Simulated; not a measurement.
Input file:

```yaml
crystal:
  periodic: [false, false, false]
  atoms:
    - { symbol: C, position_ang: [-0.763497, 0.218445, 1.386558] }
    - { symbol: Si, position_ang: [0.278202, 0.78261, -0.075588] }
    - { symbol: Al, position_ang: [0.661892, -0.934435, -1.548646] }
    - { symbol: Cl, position_ang: [-0.052793, -2.864502, -1.214625] }
    - { symbol: Cl, position_ang: [1.771442, -0.727279, -3.301188] }
    - { symbol: H, position_ang: [-0.272831, -0.589979, 1.943668] }
    - { symbol: H, position_ang: [-0.938969, 1.04608, 2.085995] }
    - { symbol: H, position_ang: [-1.74334, -0.153389, 1.060067] }
    - { symbol: H, position_ang: [-0.397663, 1.873445, -0.745078] }
    - { symbol: H, position_ang: [1.540558, 1.297704, 0.411836] }
basis:
  gaussian: { orbitals: STO-3G }
hamiltonian:
  xc: b3lyp
  dispersion: d4
md:
  timestep: 0.5
  n_steps: 263
  ensemble: nve
  temperature: 500.0
  initial_velocities: maxwell_boltzmann
  seed: 685705
  masses: [{ species: H, mass: 2.014 }]
scf:
  lower_state_search: "off"
```

Launched with:

```bash
$ dft run input.yaml --threads 1 --pin off --max-ram 2048MiB --backend cpu --events-out ev --progress --plain --runs-dir out
```

Hardware: 1 thread of Arm Neoverse V1 (shared host).

Roughly how long does this run take, and how much memory?

7.9 min, with a peak of 0.1 GiB, for 264 ionic steps.
